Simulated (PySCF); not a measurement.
Work out the structure from these simulated measurements.

Formula: C4H7F3O.

* Rotational structure: rotational constants A, B, C: 4.796, 0.909, 0.896 GHz [PBE0-D3(BJ)/def2-SVP]
* Valence photoelectron: vertical ionisation energy: 10.24 eV [ΔSCF B3LYP/def2-SVPD]
* Triplet: lowest triplet excitation (Tamm–Dancoff): 6.81 eV [TDA B3LYP/def2-SVPD]
* Dipole: 2.26 D [B3LYP/def2-SVPD]
* UV, first state: lowest singlet excitation: 6.96 eV (178 nm, f = 0.026) [TDDFT B3LYP/def2-SVPD]
* UV, strongest line: among the 10 lowest singlet transitions: S10 at 9.31 eV (133 nm, f = 0.056) [TDDFT B3LYP/def2-SVPD]
* Couplings: largest of the computed one-bond spin–spin couplings (means over like bonds): 19F–13C -341.1 (×3), 13C–1H +145.6 (×3), 13C–1H +144.5 (×2), 13C–1H +136.8 (×2), 13C–13C +63.7, 13C–13C +42.3, 17O–13C +22.8, 17O–13C +21.6 Hz [B3LYP/pcJ-1, spin–dipole term left out for some pairs]
* 1H NMR: chemical shifts (computed TMS as zero) by class: 3.45 (3 H), 3.33 (2 H), 2.10 (2 H) ppm [GIAO KT2/pcSseg-1]
* NMR, other nuclei: isotropic shieldings of nuclei other than C and H, by class: 302 (1 O), 243 (3 F) ppm [GIAO KT2/pcSseg-1]
* 13C NMR: chemical shifts (computed TMS as zero) by class: 130.7 (1 C), 69.3 (1 C), 60.5 (1 C), 37.4 (1 C) ppm [GIAO KT2/pcSseg-1]

Gas-phase values; electronic properties from PySCF, density fitting. Levels stand in brackets. One conformer (not necessarily the lowest) at the PBE0-D3(BJ)/def2-SVP geometry, without solvent, vibrations or thermal averaging. Each NMR value is the plain mean over a class of atoms that symmetry, rotation or inversion makes alike.

Task: Propose a structure and show how it fits.

Result: Numbering: `[CH3:1][O:2][CH2:3][CH2:4][C:5]([F:6])([F:7])[F:8]`. Its formula, C4H7F3O, gives 0 degrees of unsaturation, so no ring and no π bond. 4 carbons fall into 4 classes; from least to most shielded: CF3 carbon [C5] (130.7 ppm), sp3 carbon bound to oxygen [C3] (69.3 ppm), methoxy carbon [C1] (60.5 ppm), chain CH2 carbon [C4] (37.4 ppm). Hydrogen classes from least to most shielded: 3 H on a methoxy carbon, C1 (3.45 ppm, a mean of values up to 0.6 ppm apart in this geometry), 2 H on an sp3 carbon bound to oxygen, C3 (3.33 ppm), 2 H on a chain CH2 carbon, C4 (2.10 ppm). The other shieldings belong to: 302 ppm, ether oxygen [O2]; 243 ppm, fluorine of a CF3 group [F6/F7/F8]. The couplings run between: -341.1 Hz, fluorine of a CF3 group [F6] and CF3 carbon [C5] (with 2 like pairs); +145.6 Hz, methoxy carbon [C1] and its hydrogen (with 2 like pairs); +144.5 Hz, sp3 carbon bound to oxygen [C3] and its hydrogen (with 1 like pair); +136.8 Hz, chain CH2 carbon [C4] and its hydrogen (with 1 like pair); +63.7 Hz, chain CH2 carbon [C4] and CF3 carbon [C5]; +42.3 Hz, sp3 carbon bound to oxygen [C3] and chain CH2 carbon [C4]; +22.8 Hz, ether oxygen [O2] and methoxy carbon [C1]; +21.6 Hz, ether oxygen [O2] and sp3 carbon bound to oxygen [C3]. The first electron is taken from the HOMO, whose largest Löwdin shares are 0.59 on the ether oxygen, 0.10 on the sp3 carbon bound to oxygen and 0.10 on the methoxy carbon. The optimised geometry has point group Cs and is an asymmetric top. Structure: `COCCC(F)(F)F`. The assignments are read from this structure; whether some other isomer fits the data as well wasn't checked.

Conformer computed: `[CH3:1][O:2][CH2:3][CH2:4][C:5]([F:6])([F:7])[F:8]`: C1–O2–C3–C4 -179°, O2–C3–C4–C5 180°, C3–C4–C5–F6 61°.

Wall times with 15 atoms in the input: KT2/pcSseg-1 NMR shielding, 45 s; PBE0-D3(BJ)/def2-SVP geometry optimisation, 83 s; B3LYP/pcJ-1 indirect spin-spin coupling, 2.2 min; TDDFT B3LYP/def2-SVPD, 2.2 min. They ran on one thread (processor not recorded). This isn't a like-for-like benchmark.
